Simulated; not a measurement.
`OC[SiH](F)CF` + H₂O → `OC[SiH](O)F` + `CF`  (formal hydrolysis of the Si–C bond)

Computed with an electronic-structure code on PBE0-D4/def2-TZVP structures; ΔE is electronic, products minus reactants. CCSD(T)/CBS adds triple-zeta CCSD(T) − MP2 to the extrapolated MP2 energy (def2 sets, frozen cores). This one scheme is used for every species. Functionals use def2-TZVPP. One conformer a species, not always the lowest.

```json
{"level": "revPBE-D4", "ΔE (eV)": "-1.24"}
{"level": "CAM-B3LYP", "ΔE (eV)": "-1.44"}
```

(1) What does CCSD(T)/CBS give? (An estimate is asked.)

Largest T1 diagnostic among the species: 0.011.

Results:

(1) The calculation gave: -1.37 eV. The listed levels differ from it by 0.13, -0.07 eV.

Leaving LDA and LC-ωPBE aside and taking each functional with its dispersion term where it has one, the values, not all of them listed here, spread over 0.21 eV, from BHLYP-D4 to revPBE-D4. From BLYP to BHLYP (50 % exact exchange), in def2-TZVPP and without D4, ΔE moves by −0.11 eV. In def2-TZVPP, CCSD(T) changes the Hartree–Fock value by +0.18 eV (the triples alone add +0.02 eV) and MP2 changes it by +0.15 eV.

CCSD(T)/CBS has its own doubt, a few kJ/mol and more with outer-core shells, so smaller differences from it don't rank the levels.

Wall times of runs on species here (3 to 12 atoms): revPBE-D4/def2-TZVPP single point (4 runs), 0.2 to 3.1 s each; CCSD(T)/def2-TZVPP single point (4 runs), 0.3 s to 4 min each. They ran on 2 to 4 threads of Arm Neoverse V1 or Intel Xeon Platinum 8488C (where recorded). Some hosts were shared, and the program was a development build.
